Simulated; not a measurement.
All-electron atom: Fl in [Rn] 5f13 6d10 7s2 7p3 (a chosen configuration; the ground configuration is not known).

All-electron calculation, Dirac Kohn-Sham, PBEsol, spin-unpolarised, spherical densities, finite nucleus; open shells fill j = l - 1/2 first; Fermi nuclear charge, rms radius 6.1 fm (estimated from 0.836 A^(1/3) + 0.57 fm). Program: a radial shooting solver on a logarithmic mesh with Libxc functionals.

Energy parts (eV):
| part | energy |
|---|---|
| total | -1353263.25 |
| kinetic | 1972456.26 |
| electron-nucleus | -3784306.47 |
| Hartree | 478109.79 |
| exchange-correlation | -19522.83 |

Orbitals (lengths in bohr, moments of r in powers of bohr; r(max) is where P^2 peaks; r(90%) holds 90 % of the orbital's charge):
orbital  occ.  eigenvalue (eV)       <r>  r(90%)    r(max)   <1/r>
1s1/2       2        -200869.8  0.009490  0.0182  0.005023   194.7
2s1/2       2        -41184.01   0.03888  0.0631   0.03343   52.56
2p1/2       2        -40235.91   0.02993  0.0529   0.02144   53.61
2p3/2       4        -28229.47   0.04370  0.0713   0.03385   29.37
3s1/2       2        -11090.17    0.1034   0.154   0.09664   18.29
3p1/2       2        -10603.01   0.09525   0.146   0.08754   18.44
3p3/2       4        -7691.646    0.1198   0.180    0.1115   12.00
3d3/2       4        -6905.377    0.1020   0.159   0.08412   11.90
3d5/2       6        -6419.667    0.1086   0.167   0.08991   10.98
4s1/2       2        -3204.536    0.2219   0.319    0.2142   7.751
4p1/2       2        -2960.881    0.2170   0.316    0.2081   7.708
4p3/2       4        -2126.401    0.2616   0.377    0.2518   5.521
4d3/2       4        -1742.632    0.2527   0.373    0.2378   5.355
4d5/2       6        -1610.587    0.2644   0.389    0.2488   5.026
4f5/2       6        -1107.658    0.2434   0.370    0.2027   4.817
4f7/2       8        -1068.565    0.2488   0.377    0.2074   4.695
5s1/2       2        -854.9672    0.4375   0.616    0.4257   3.586
5p1/2       2        -744.1143    0.4432   0.628    0.4284   3.495
5p3/2       4        -501.1479    0.5293   0.749    0.5096   2.649
5d3/2       4        -338.2942    0.5566   0.801    0.5248   2.451
5d5/2       6        -304.1869    0.5816   0.836    0.5472   2.315
6s1/2       2        -167.6896    0.8789    1.23    0.8341   1.622
6p1/2       2        -126.0735    0.9300    1.31    0.8701   1.518
5f5/2       6        -110.5170    0.6598   0.986    0.5817   1.967
5f7/2       7        -102.9749    0.6749    1.01    0.5935   1.917
6p3/2       4         -71.5391     1.148    1.63     1.056   1.154
6d3/2       4         -22.5771     1.436    2.12     1.231  0.9091
6d5/2       6         -17.8174     1.540    2.29     1.302  0.8429
7s1/2       2         -16.3408     2.118    3.06     1.853  0.6145
7p1/2       2          -7.2323     2.592    3.87     2.141  0.4979
7p3/2       1          -2.5933     3.800    5.85     2.965  0.3327

The highest occupied level is 7p3/2 at -2.593 eV. The electron density at the nucleus is 4.189e+07 e/bohr^3.

Time and hardware: the run behind this took 0.19 s on one thread (processor not recorded).
